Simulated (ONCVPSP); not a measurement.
# Transferability test, ONCV potential for phosphorus (P)

```
Element                 : phosphorus (P)
Generator               : ONCVPSP 4.0.1
Type                    : optimised norm-conserving Vanderbilt (ONCV)
Functional              : LDA (Perdew-Zunger)
Relativity              : scalar-relativistic
Frozen core             : [Ne]
Valence charge          : 5
Reference configuration : 3s2 3p2 (charge +1)
Partial waves           : 3s: rc 1.70 bohr, ncon 4, nbas 8, qcut 4.8 1/bohr, 2 projectors, debl 1.4 Ha; 3p: rc 1.80 bohr, ncon 4, nbas 7, qcut 5.1 1/bohr, 3 projectors, debl 2.6 Ha; d scattering state at 0.13 Ha: rc 1.60 bohr, ncon 4, nbas 8, qcut 6.3 1/bohr, 2 projectors, debl 2.2 Ha
Local potential         : polynomial inside 1.15 bohr (lpopt 5, dvloc0 4 Ha)
Core correction         : Teter function, fcfact 5, rcfact 1.4
```

Energies are relative to the spin-unpolarised reference configuration 3s2 3p2; without spin polarisation the order of configurations can differ from experiment.

```tsv
valence configuration	charge	ΔE all-electron (eV)	error AE − PS (meV)
3s2 3p3	0	-9.821	+1.6
3s2 3p1	+2	19.249	+3.0
3s2 3p0	+3	49.144	+23
3s1 3p3	+1	9.072	-1.5
```

Levels in the configuration 3s2 3p0:

| level | all-electron (eV) | pseudo (eV) |
| --- | --- | --- |
| 3s | -45.748 | -45.725 |

Timing: the ONCVPSP run behind this needed 2.3 s of wall time on one thread (processor not recorded).
